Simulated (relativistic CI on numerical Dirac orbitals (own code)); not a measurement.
# What each ingredient does to the levels of Cm¹⁹⁺

Base calculation: Dirac-Coulomb-Breit CI, orbitals from a KLI potential per configuration, QED by a radiative potential, unscaled Slater integrals.

Configurations in the expansion (outside the closed core [Kr] 4d10): 4f14 5s2 5p6 5d9, 4f14 5s2 5p6 5d8 5f, 4f14 5s2 5p5 5d10, 4f14 5s2 5p6 5d8 6s, 4f14 5s2 5p6 5d8 5g, 4f14 5s 5p6 5d10, 4f14 5s2 5p6 5d8 6p, 4f14 5s2 5p5 5d9 5f, 4f14 5s2 5p6 5d7 5f 6s, 4f14 5s2 5p6 5d7 6s 6p, 4f14 5s2 5p6 5d8 6d, 4f14 5s2 5p5 5d9 5g, 4f14 5s 5p6 5d9 5f, 4f14 5s2 5p5 5d9 6s, 4f14 5s2 5p6 5d8 7s, 4f14 5s2 5p6 5d8 6f, 4f14 5s2 5p6 5d8 7p, 4f14 5s2 5p6 5d7 5f 5g, 4f14 5s2 5p6 5d8 7f, 4f14 5s2 5p6 5d8 8p, 4f14 5s2 5p5 5d9 6d, 4f13 5s2 5p6 5d10, 4f14 5s2 5p5 5d9 7s, 4f14 5s 5p6 5d9 6p, 4f14 5s2 5p6 5d7 6s2, 4f14 5s2 5p6 5d6 5f 6s2, 4f14 5s2 5p6 5d6 5g 6s2, 4f14 5s2 5p6 5d6 6s2 6p. Double excitations out of closed p, d and f shells are left out; levels of such configurations are missing from the list, as are those of other unlisted configurations, and high levels can miss mixing partners.

Variants: (1) QED terms removed; (2) one mean potential for all configurations. Shifts of the energy above 4f14 5s2 5p6 5d9 2D_5/2, in cm⁻¹, for the lowest level and the first level of each name with at least 55 % of one term (blank where a level changes its place among those of its configuration and J or its character, or is not in the variant):

```tsv
Level	Base	Δ(1)	Δ(2)
4f14 5s2 5p6 5d9 2D_5/2	0	0	0
4f14 5s2 5p6 5d9 2D_3/2	101820	-220	-65
4f14 5s2 5p6 5d8 6s 4F_9/2	886206	-2654	-1070
4f14 5s2 5p6 5d8 6s 2F_7/2	899352	-2636	-994
4f14 5s2 5p5 5d10 2P°_3/2	974006	+709	-1221
4f14 5s2 5p6 5d8 6s 4F_7/2	987347	-2863	-767
4f14 5s2 5p6 5d8 6s 4F_5/2	988746	-2869	-777
4f14 5s2 5p6 5d8 6s 4P_3/2	1005245	-2873	-841
4f14 5s2 5p6 5d8 6s 2P_3/2	1016499	-2858	-775
4f14 5s2 5p6 5d8 6s 2G_9/2	1018461	-2861	-843
4f14 5s2 5p6 5d8 6s 2G_7/2	1021026	-2859	-820
4f14 5s2 5p6 5d8 6s 2P_1/2	1022352	-2851	-774
4f14 5s2 5p6 5d8 5f 4I°_15/2	1028269	+25	-1289
4f14 5s2 5p6 5d8 5f 4H°_13/2	1036510	+24	-1282
```

At this charge energies of transitions that change n are usually good to better than 1 %, and those within a shell (Δn = 0) to a few per cent.

Ionisation energy from the two ground configurations alone: base 488.18 eV. The NIST ASD value (theoretical) is 489 eV.

LS names give the leading component of a level, which can be under half, so a name can repeat, a term be missing and a line seem to break the LS rules.

Cost: 3 timed runs behind this took 12 to 15 s of wall time each, on one thread of Intel Xeon Platinum 8375C (Ice Lake). The hosts were shared with other jobs.
